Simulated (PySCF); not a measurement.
## Substituent chemical shifts

Parent skeleton `[N:1]#[C:2][CH:3]=[CH:4][SiH2:5][OH:6]`; one hydrogen on atom 6 is replaced by X. Hydrogens on one atom are averaged.

Computational details: PBE0/pcSseg-1 with gauge-including orbitals, GFN2-xTB geometry, in PySCF 2.14 (one computed conformer, non-relativistic Hamiltonian, one averaged value for each set of equivalent atoms, gas phase).

References, each an isolated molecule treated in the same way: 15N (σ = 267.73 ppm) vs NH3; 13C (σ = 186.93 ppm) and 29Si (σ = 349.16 ppm) and 1H (σ = 31.72 ppm) vs TMS; H2O for 17O (σ = 336.08 ppm).

Parent (X = H): N1 322.5, C2 122.5, C3 122.5, C4 164.9, Si5 -30.1, O6 9.5, H(C3) 5.94, H(C4) 7.24, H(Si5) 5.24 ppm. Effects are Δδ = δ(X) − δ(H), positive for deshielding.

Q: Order these by the shift of H(Si5), most shielded first.
A. X = cPr
B. X = nPr
C. X = tBu

A: A (-0.21 ppm), B (-0.05 ppm), C (+0.11 ppm).

Q: Order these by the shift of H(C3), most shielded first.
A. X = cPr
B. X = vinyl
C. X = allyl

A: A (-0.36 ppm), C (+0.27 ppm), B (+0.49 ppm).

Q: Order these by the shift of C3, most shielded first.
A. X = vinyl
B. X = iPr
C. X = cPr

A: C (-0.6 ppm), B (+1.8 ppm), A (+3.4 ppm).

Experimental scales use liquid or dissolved standards, which lie at an offset from isolated NH3 (liquid NH3: subtract about 20 ppm) and H2O (liquid H2O: subtract about 36 ppm). Unscaled 15N shifts of sp2 nitrogen come out 20 to 40 ppm too high even then.

Run times: 9 timed runs behind this (PBE0/pcSseg-1 NMR shielding; inputs of 11 to 23 atoms) took 14 to 52 s of wall time each (median 30 s), on one thread of various Arm Neoverse and Intel Xeon processors. The hosts were shared with other jobs.
